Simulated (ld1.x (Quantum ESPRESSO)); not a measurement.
## How hard is this Ce TM potential?

ld1.x (Quantum ESPRESSO) 7.5 input, shortened:

```
&input
   title='Ce', zed=58., rel=1, dft='BP', iswitch=3,
   config='[Xe] 4f1 5d1.5 6s1.5 6p0'
 /
 &inputp
   pseudotype=2, tm=.true., lloc=0,
   nlcc=.true., rcore=1.75
 /
4
6P  2  1   0.00   0.00  3.25  3.25  0.0
5D  3  2   1.50   0.00  2.80  2.80  0.0
4F  4  3   1.00   0.00  1.75  1.75  0.0
6S  1  0   1.50   0.00  3.65  3.65  0.0
 &test
   configts(1)='4f1 5d1.5 6s1.5 6p0'
 /
```

The pseudo-atom Hamiltonian at the reference potential is diagonalised in spherical Bessel functions j_l(qr) that vanish at 20 bohr, with q² up to the cutoff. All-electron valence levels (Ry): 6p -0.0943, 5d -0.1969, 4f -0.3426, 6s -0.2650.

Problem. How do the lowest levels (Ry) of each channel move with the cutoff, and are there ghosts?

Solution.

```
cutoff (Ry)     p #1     p #2    p #3     d #1    d #2     f #1     s #1  Σ f·Δε (mRy)
          8  -3.5030  -0.0810  0.0462  -0.1720  0.0426   0.0872  -0.2649         467.4
         15  -5.1405  -0.0935  0.0424  -0.1966  0.0412   0.0872  -0.2650         430.2
         25  -5.2966  -0.0941  0.0422  -0.1969  0.0412   0.0872  -0.2650         429.8
         40  -5.3133  -0.0942  0.0422  -0.1969  0.0412   0.0872  -0.2650         429.7
         60  -5.3149  -0.0942  0.0422  -0.1969  0.0412   0.0871  -0.2650         429.6
         90  -5.3157  -0.0942  0.0422  -0.1969  0.0412  -0.2843  -0.2650          58.2
        120  -5.3157  -0.0942  0.0422  -0.1969  0.0412  -0.3412  -0.2650           1.3
        180  -5.3158  -0.0942  0.0422  -0.1969  0.0412  -0.3424  -0.2650           0.2
        400  -5.3158  -0.0942  0.0422  -0.1969  0.0412  -0.3425  -0.2650           0.0
```

Result: ghost state, extra bound levels that the all-electron valence spectrum of the same l lacks: p at -72.3 eV (a true bound ghost makes a file unfit for plane-wave use); 10 mRy is reached at 110 Ry and 1 mRy at 140 Ry.

Its largest configuration-test error is -714 meV.

The run behind this took 3.5 s (wall time) on one thread (processor not recorded).
